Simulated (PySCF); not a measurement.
Isomers C7H15B:

A. `C=C(C)CCB(C)C`
B. `InChI=1S/C7H15B/c1-6-4-3-5-8-7(6)2/h6-8H,3-5H2,1-2H3/t6-,7-/m0/s1`
C. SMILES CB(C)CC=C(C)C
D. `CCCBC1CCC1`

Spectrum 1. $^{1}$H NMR (500 MHz, computed): δ 5.58 (t, 1H), 2.18 (d, 2H), 1.76 (s, 3H), 1.50 (s, 3H), 0.84 (s, 6H). $^{13}$C{$^{1}$H} NMR (computed): δ 135.7 (C), 132.7 (CH), 36.1 (CH2), 28.1 (CH3), 18.1 (CH3), 15.0 (CH3).

Spectrum 2. $^{1}$H NMR (500 MHz, computed): δ 5.04 (m, 1H), 4.90 (m, 1H), 2.49 (t, 2H), 1.31 (s, 3H), 1.09 (t, 2H), 0.90 (s, 6H). $^{13}$C{$^{1}$H} NMR (computed): δ 156.5 (C), 118.2 (CH2), 38.4 (CH2), 34.2 (CH2), 24.1 (CH3), 14.1 (CH3).

Spectrum 3. $^{1}$H NMR (500 MHz, computed): δ 7.40 (br, 1H), 2.11 (m, 1H), 2.08 (m, 1H), 2.02 (m, 2H), 1.92 (m, 2H), 1.66 (m, 2H), 1.65 (m, 1H), 1.29 (m, 2H), 0.85 (t, 3H). $^{13}$C{$^{1}$H} NMR (computed): δ 40.7 (CH), 34.5 (CH2), 26.8 (CH2), 23.9 (CH2), 22.6 (CH2), 19.2 (CH3).

Spectrum 4. $^{1}$H NMR (500 MHz, computed): δ 7.48 (br, 1H), 1.99 (m, 1H), 1.76 (m, 1H), 1.61 (m, 1H), 1.49 (m, 1H), 1.40 (m, 1H), 1.25 (m, 1H), 1.22 (m, 1H), 1.00 (d, 3H), 0.71 (d, 3H), 0.65 (m, 1H). $^{13}$C{$^{1}$H} NMR (computed): δ 34.2 (CH), 33.7 (CH), 31.4 (CH2), 28.4 (CH2), 26.6 (CH2), 21.9 (CH3), 5.1 (CH3).

- GIAO PBE0/pcSseg-1 shieldings
- coordinates at the PBE0-D3(BJ)/def2-SVP level
- program: PySCF 2.14
- no relativistic terms, no solvent model, one computed conformer, one averaged value for each set of equivalent atoms

δ = σ(ref) − σ, references computed at the same level: $^{1}$H (σref 31.27), $^{13}$C (σref 184.41) vs TMS. Where no couplings were computed, multiplicities follow the n + 1 count of equivalent neighbours, and m marks all less simple cases (inequivalent or close neighbours, rings, F or P nearby). Couplings to H on boron are left out. Carbons bonded to boron are broad in practice. Shifts are as computed. Against solution values, carbons near 30 ppm lie about +2 ppm off and those near 130 ppm about +5 ppm. Of 1309 compounds with measured shifts, 239 miss one by over three times the rms of a fit or turn the order of signals round; such compounds aren't used in these exercises.

Match each spectrum to its structure.

## Answers

1–C, 2–A, 3–D, 4–B.

- Spectrum 1 (C): 6 $^{13}$C signals; δC 135.7 is a fully substituted alkene carbon; δC 132.7 is an alkene CH.
- Spectrum 2 (A): 6 $^{13}$C signals; δC 156.5 is a fully substituted alkene carbon; δC 118.2 is a terminal =CH2 carbon.
- Spectrum 3 (D): 6 $^{13}$C signals; δC 26.8 is an sp3 CH2 in a ring; δC 23.9 is an sp3 CH2.
- Spectrum 4 (B): 7 $^{13}$C signals; δC 34.2 is an sp3 CH in a ring; δC 31.4 is an sp3 CH2 in a ring.

Time and hardware: 4 timed runs behind this (PBE0/pcSseg-1 NMR shielding; inputs of 23 atoms) needed 66 s to 2.5 min of wall time each, on one thread of various Arm Neoverse and Intel Xeon processors. The hosts were shared with other jobs.
